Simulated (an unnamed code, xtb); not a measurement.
## C4H2N2Se: which of two isomers lies lower

Structure X: `N#Cc1c[se]cn1`, a singlet. Structure Y: `N#Cc1cnc[se]1`, a singlet. Both are isolated molecules in the gas phase, relaxed with B3LYP/def2-SVP.

X (Å):

```xyz
9

C    -1.3780    0.2789   -0.3206
C    -0.6518   -0.9489   -0.4837
C     0.7139   -0.9925   -0.6608
C    -0.5596   -3.1668   -0.6223
N    -1.9434    1.2840   -0.1909
N    -1.3327   -2.1483   -0.4652
Se    1.2806   -2.7518   -0.8339
H     1.3937   -0.1433   -0.6992
H    -0.9080   -4.2026   -0.6368
```

Y (Å):

```xyz
9

C    -0.0726   -0.3897    1.3142
C    -0.2411   -1.1498    0.1308
C    -0.7670   -0.7213   -1.0715
C    -0.3857   -2.7964   -1.7698
N     0.0687    0.2279    2.2893
N    -0.8378   -1.6256   -2.0893
Se    0.2514   -2.9645   -0.0012
H    -1.1222    0.2988   -1.2332
H    -0.3613   -3.6485   -2.4548
```

Energies in hartree; the thermal terms are from GFN2-xTB frequencies at re-optimised GFN2-xTB minima (ideal gas, soft modes damped towards free rotors, one conformer each, 298.15 K, 1 atm) and include the zero-point energy:

```
                               X            Y
E, CCSD(T)/def2-SVP  −2661.954309  −2661.955127
    E, MP2/def2-SVP  −2661.894800  −2661.895040
  E, MP2/def2-TZVPP  −2662.704020  −2662.704374
  zero-point energy      0.050455      0.050617
       H(298 K) − E      0.057554      0.057753
       G(298 K) − E      0.019130      0.019228
```

Task: Correct the CCSD(T) difference for the basis set by the MP2 change, then work out ΔE, ΔE₀, ΔH and ΔG for X → Y in kcal/mol (1 Eh = 627.51 kcal/mol) and the equilibrium ratio [Y]/[X].

Result: 1. Differences Y − X: CCSD(T) −0.000818, MP2 in the small set −0.000240, MP2 in the large set −0.000354 Eh.
2. ΔE = −0.000818 + (−0.000354 − (−0.000240)) = −0.000932 Eh = −0.58 kcal/mol.
3. ΔE₀ = ΔE + ΔZPE = −0.000932 + (+0.000162) Eh = −0.48 kcal/mol.
4. ΔH = ΔE + (+0.000199) Eh = −0.46 kcal/mol.
5. ΔG = ΔE + (+0.000098) Eh = −0.52 kcal/mol, so ΔS = (ΔH − ΔG)/T = +0.9 J/(mol K).
6. kT = 0.9442 mEh, so K = [Y]/[X] = exp(−ΔG/kT) = exp(+0.88) ≈ 2.4.

The two are too close for this level to say which is favoured. An error of 1 kcal/mol in ΔG would change K by a factor of 5.4. Mirror images and further conformers aren't counted.

As drawn, both hold the same kinds of bond in the same numbers.

Other levels gave ΔE = −1.4 (GFN2-xTB); +0.4 (HF/STO-3G, GFN2-xTB geometries); −1.6 (r2SCAN-D4/def2-SVP, GFN2-xTB geometries); −1.1 (B3LYP/def2-SVP); −0.4 (HF/def2-SVP); −0.2 (MP2/def2-SVP); −0.5 (CCSD(T)/def2-SVP) kcal/mol. The correlated steps freeze 15 core orbitals; the filled d shell of Se is correlated, in a basis made for valence electrons. Programs: unnamed code, xtb 6.7.1.

Wall time of the runs with 9 atoms in the input: unnamed code (10 runs), 0.49 to 29 s each. They ran on 2 threads of Intel Xeon. The times give a sense of scale. The hosts were shared with other jobs. The unnamed code was a development build.
